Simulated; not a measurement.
Reactions of `CC1(F)C=C1`.

Isolated molecules relaxed with PBE0-D4/def2-TZVP; ΔE leaves out vibrations. CCSD(T)/CBS is the MP2 limit (def2-TZVPP, def2-QZVPP) plus CCSD(T) − MP2 in def2-TZVPP, frozen cores. This one scheme is used for every species. One conformer a species, not always the lowest.

| reaction | CCSD/CBS(def2) (eV) |
| --- | --- |
| `CC1(F)C=C1` + H–F → `FC1(F)C=C1` + CH₄ | 0.27 |
| `CC1(F)C=C1` → `CC#CCF` | -0.53 |
| `CC1(F)C=C1` + `O[Si@@H](Cl)[Si@@H](O)Cl` → `CO[Si@H](Cl)[Si@H](O)Cl` + `FC1C=C1` | 0.71 |
| `CC1(F)C=C1` + `CCCCO` → `CCCCOC` + `FC1C=C1` | 0.57 |

**Question.** Give the CCSD(T)/CBS values in the same order. (Estimate.)

**Answer.** Computed: 0.29, -0.51, 0.71, 0.58 eV.

Largest T1 diagnostic: 0.011, for `FC1(F)C=C1`.

Wall times of runs on species here: PBE0-D4/def2-TZVP vibrational analysis (7 runs), 1.2 s to 4.5 min each. They ran on 2 to 4 threads of Arm Neoverse V1 or Arm Neoverse V2 (where recorded). Some shared hosts; development build.
